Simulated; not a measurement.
The technetium ion Tc4+, configuration [Ar] 3d10 4s2 4p5 4d3 4f1 (not the ground configuration). All-electron calculation, scalar-relativistic Kohn-Sham, exchange-only B88, spin-polarised, spherical densities, point nucleus; open shells are filled with parallel spins first (spin-orbit coupling, left out, can overturn this in heavy ions). Program: a radial shooting solver on a logarithmic mesh with Libxc functionals.

Radial electron density D(r) = 4 pi r^2 rho(r):

r (bohr)  D(r) (e/bohr)  spin D(r)
0.003642          8.381  -0.000333
0.004207          10.49  -0.000402
0.004819          12.89  -0.000471
0.005566          15.89  -0.000540
0.006428          19.39  -0.000590
0.007423          23.40  -0.000597
0.008505          27.61  -0.000525
0.009822          32.42  -0.000304
0.01134           37.43   0.000167
0.0131            42.38    0.00104
0.01501           46.70    0.00244
0.01733           50.54    0.00481
0.02002           53.23    0.00852
0.02312           54.47     0.0141
0.02649           54.20     0.0216
0.03059           52.56     0.0326
0.03533           50.05     0.0472
0.0408            47.59     0.0658
0.04674           46.30     0.0865
0.05398           47.01      0.111
0.06234           50.32      0.135
0.072             55.81      0.157
0.08249           61.67      0.174
0.09526           66.45      0.189
0.11              67.63      0.207
0.1271            64.16      0.242
0.1456            57.44      0.309
0.1681            49.36      0.430
0.1942            43.79      0.602
0.2242            43.06      0.787
0.2569            46.35      0.909
0.2967            50.78      0.899
0.3426            51.92      0.702
0.3957            47.18      0.367
0.4533            38.06     0.0771
0.5236            26.84     0.0194
0.6046            17.86      0.398
0.6983            13.08       1.23
0.8               11.83       2.26
0.9239            11.84       3.27
1.067             11.24       3.83
1.232             9.355       3.78
1.412             6.868       3.25
1.63              4.339       2.45
1.883             2.464       1.67
2.175             1.327       1.06
2.491            0.7515      0.675
2.877            0.4400      0.424
3.323            0.2694      0.267
3.838            0.1581      0.158
4.397           0.08469     0.0847
5.078           0.03606     0.0361
5.864           0.01195     0.0120
6.773          0.002941    0.00294
7.759         0.0005683   0.000568

D(r) has 4 maxima, at r = 0.0241, 0.107, 0.329, 0.917 bohr, and minima at 0.0483, 0.212, 0.833 bohr, inside which lie 2.03, 11.07, 29.57 electrons.

The run behind this took 0.15 s of wall time on one thread of Intel Xeon 6975P-C. The host was shared with other jobs.
